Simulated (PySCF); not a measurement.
Cost against size for one kind of job: PySCF 2.14.0, density-fitted response routines, GIAO PBE0/pcSseg-1 NMR shielding, non-relativistic, gas phase; work: shieldings, ring-centre shieldings, charges and field gradients. Hardware: one thread of an Arm Neoverse V1, no GPU, shared host. The host was shared with other jobs, so the times are rough. Peak memory is the resident size of the whole Python process, interpreter and libraries included.

```
                  species (SMILES)  atoms  electrons  basis functions  SCF cycles  wall time  peak memory
                            PP1CC1     10         48              112          12      7.7 s     0.49 GiB
      [H]/N=C1\C[C@H](F)[C@@H]1C#N     13         58              161          14          ?            ?
                C[P@@H](=S)c1ccsc1     15         84              192          14       31 s     0.78 GiB
                     Cc1nsnc1C1CC1     17         74              200          15          ?            ?
     CO[C@@H]1C[C@@H](C#N)C[SiH2]1     20         76              215          14       53 s     0.97 GiB
       C[C@@H]1OCO[SiH2][C@H](C)O1     21         80              220          14       42 s      1.1 GiB
   CO[Si@@H]1O[C@@H](C)[C@@H](C)O1     21         80              220          13       40 s     0.91 GiB
    CO[Si@H]1O[C@@H](C)[C@@H](C)O1     21         80              220          13       40 s     0.99 GiB
FC(F)(F)C[C@@H]1C[C@@H](Cl)[GeH2]1     18        114              241          12       71 s      1.1 GiB
          CCCOC[C@@H]1C[C@H]1[Se-]     22         98              242          12          ?            ?
```

Estimate the withheld figures.

`[H]/N=C1\C[C@H](F)[C@@H]1C#N`: 18 s, 0.73 GiB; `Cc1nsnc1C1CC1`: 33 s, 0.95 GiB; `CCCOC[C@@H]1C[C@H]1[Se-]`: 60 s, 1.1 GiB.

With all rows, how does the wall time grow with the number of basis functions N?

A straight line through log(time) against log(N) has slope 2.7 between N = 112 and 242, and the rows scatter about it by a factor of about 1.1 (standard error of the fit). This is a fit to these rows, whose iteration counts differ, not the method's formal scaling.

Which species took longest, and how many times the shortest run?

`FC(F)(F)C[C@@H]1C[C@@H](Cl)[GeH2]1`, at 71 s: about 9.2 times the shortest (7.7 s).
